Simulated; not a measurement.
Spin states of NTi ([N]#[Ti]). Each multiplicity (2, 4) was relaxed separately from this start (or a copy with other small noise):

```xyz
2

Ti     0.0425    -0.0455    -0.8669
N     -0.0425     0.0455     0.8669
```

Charge 0. Energies are electronic, without zero-point terms. Only these multiplicities were tried. The multiplicity alone is fixed; the spatial state is the one that the search reached.

What spin state does B3LYP (VWN5)/def2-TZVP (unrestricted) prefer here?

Doublet < quartet. The doublet lies lowest; the quartet follows 30.9 kcal/mol above it.

```
state    ΔE (kcal/mol)  <S²>  point group     bonding  Hessian
-------  -------------  ----  -----------  ----------  -------
doublet            0.0  0.75          C∞v  same bonds  minimum
quartet           30.9  3.76          C∞v  same bonds  minimum
```

- doublet: Bonds (Å): Ti1–N2 1.557.
- quartet: Bond lengths (Å): Ti1–N2 1.662.
